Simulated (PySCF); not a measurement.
A series of related molecules.

All values: CAM-B3LYP/def2-SVPD (PySCF) at GFN2-xTB geometries, gas phase, one conformer each. Core orbitals are frozen in the response; Δα² is half the sum of the squared differences of the principal polarisabilities.

**Question.** Rank by polarisability anisotropy Δα, highest first.
A. `C#Cc1pcc([SiH3])s1`
B. `[CH:1]#[C:2][c:3]1[p:4][c:5]([CH2:6][CH3:7])[cH:8][s:9]1` with P4–C5–C6–C7 -73°
C. `C#Cc1pcc(C)s1`
D. `C#Cc1pccs1`
E. `p1c(scc1C#N)C#C`
F. `C#Cc1csc(C#C)p1`

**Answer.** F (17.69 Å³), E (15.45 Å³), A (13.91 Å³), B (13.16 Å³), C (12.30 Å³), D (10.75 Å³).

**Question.** Rank by mean static polarisability, lowest first.
A. `C#Cc1pcc([SiH3])s1`
B. `C#Cc1pc(OC)cs1`
C. `C#Cc1pcc(C)s1`
D. `C#Cc1csc(C#C)p1`
E. `C#Cc1pc(C#N)cs1`
F. `C#Cc1pccs1`

**Answer.** F (15.09 Å³), C (17.22 Å³), E (17.74 Å³), B (18.06 Å³), D (19.22 Å³), A (19.61 Å³).

All values together:

```json
{"SMILES": "C#Cc1pccs1", "change": "parent", "formula": "C5H3PS", "μ (D)": "1.44", "HOMO (eV)": "-7.83", "LUMO (eV)": "-1.04", "α (Å³)": "15.09", "Δα (Å³)": "10.75", "electrons": "64", "α per electron (Å³)": "0.236"}
{"SMILES": "C#Cc1pcc(C)s1", "change": "H replaced by CH3", "formula": "C6H5PS", "μ (D)": "2.16", "HOMO (eV)": "-7.59", "LUMO (eV)": "-0.97", "α (Å³)": "17.22", "Δα (Å³)": "12.30", "electrons": "72", "α per electron (Å³)": "0.239"}
{"SMILES": "C#Cc1pc(C#N)cs1", "change": "H replaced by CN", "formula": "C6H2NPS", "μ (D)": "4.60", "HOMO (eV)": "-8.46", "LUMO (eV)": "-1.64", "α (Å³)": "17.74", "Δα (Å³)": "15.45", "electrons": "76", "α per electron (Å³)": "0.233"}
{"SMILES": "C#Cc1pcc([SiH3])s1", "change": "H replaced by SiH3", "formula": "C5H5PSSi", "μ (D)": "1.31", "HOMO (eV)": "-7.82", "LUMO (eV)": "-1.16", "α (Å³)": "19.61", "Δα (Å³)": "13.91", "electrons": "80", "α per electron (Å³)": "0.245"}
{"SMILES": "C#Cc1pc(OC)cs1", "change": "H replaced by OCH3", "formula": "C6H5OPS", "μ (D)": "0.86", "HOMO (eV)": "-7.66", "LUMO (eV)": "-1.08", "α (Å³)": "18.06", "Δα (Å³)": "13.21", "electrons": "80", "α per electron (Å³)": "0.226"}
{"SMILES": "C#Cc1pc(CC)cs1", "change": "H replaced by C2H5", "formula": "C7H7PS", "μ (D)": "1.67", "HOMO (eV)": "-7.75", "LUMO (eV)": "-0.99", "α (Å³)": "19.06", "Δα (Å³)": "13.16", "electrons": "80", "α per electron (Å³)": "0.238"}
{"SMILES": "C#Cc1pcc(OC)s1", "change": "H replaced by OCH3", "formula": "C6H5OPS", "μ (D)": "2.69", "HOMO (eV)": "-7.36", "LUMO (eV)": "-0.90", "α (Å³)": "18.12", "Δα (Å³)": "14.00", "electrons": "80", "α per electron (Å³)": "0.227"}
{"SMILES": "C#Cc1csc(C#C)p1", "change": "H replaced by ethynyl", "formula": "C7H3PS", "μ (D)": "1.17", "HOMO (eV)": "-7.98", "LUMO (eV)": "-1.21", "α (Å³)": "19.22", "Δα (Å³)": "17.69", "electrons": "76", "α per electron (Å³)": "0.253"}
```

Conformers: `[CH:1]#[C:2][c:3]1[p:4][c:5]([O:6][CH3:7])[cH:8][s:9]1` with P4–C5–O6–C7 0°; `[CH:1]#[C:2][c:3]1[p:4][c:5]([CH2:6][CH3:7])[cH:8][s:9]1` with P4–C5–C6–C7 -73°; `[CH:1]#[C:2][c:3]1[p:4][cH:5][c:6]([O:7][CH3:8])[s:9]1` with C5–C6–O7–C8 0°.

**Question.** Give the shifts from the parent, `C#Cc1pccs1`.

**Answer.** 
```
            SMILES  change in μ (D)  change in HOMO (eV)  change in LUMO (eV)  change in mean α (Å³)
     C#Cc1pcc(C)s1            +0.72                +0.24                +0.07                  +2.13
   C#Cc1pc(C#N)cs1            +3.16                -0.63                -0.60                  +2.65
C#Cc1pcc([SiH3])s1            -0.13                +0.01                -0.12                  +4.52
    C#Cc1pc(OC)cs1            -0.58                +0.17                -0.04                  +2.97
    C#Cc1pc(CC)cs1            +0.23                +0.08                +0.05                  +3.97
    C#Cc1pcc(OC)s1            +1.25                +0.47                +0.14                  +3.03
   C#Cc1csc(C#C)p1            -0.27                -0.15                -0.17                  +4.13
```

**Question.** How closely does the mean polarisability follow the number of electrons in this set?

**Answer.** The correlation coefficient is 0.87; α per electron runs from 0.226 to 0.253 Å³.

Timing: 8 timed runs behind this (TDDFT CAM-B3LYP/def2-SVPD; inputs of 10 to 16 atoms) took 31 s to 3 min of wall time each (median 64 s), on one thread of Arm Neoverse V1 or Intel Xeon Platinum 8259CL (where recorded). Some hosts were shared with other jobs, which can slow a run.
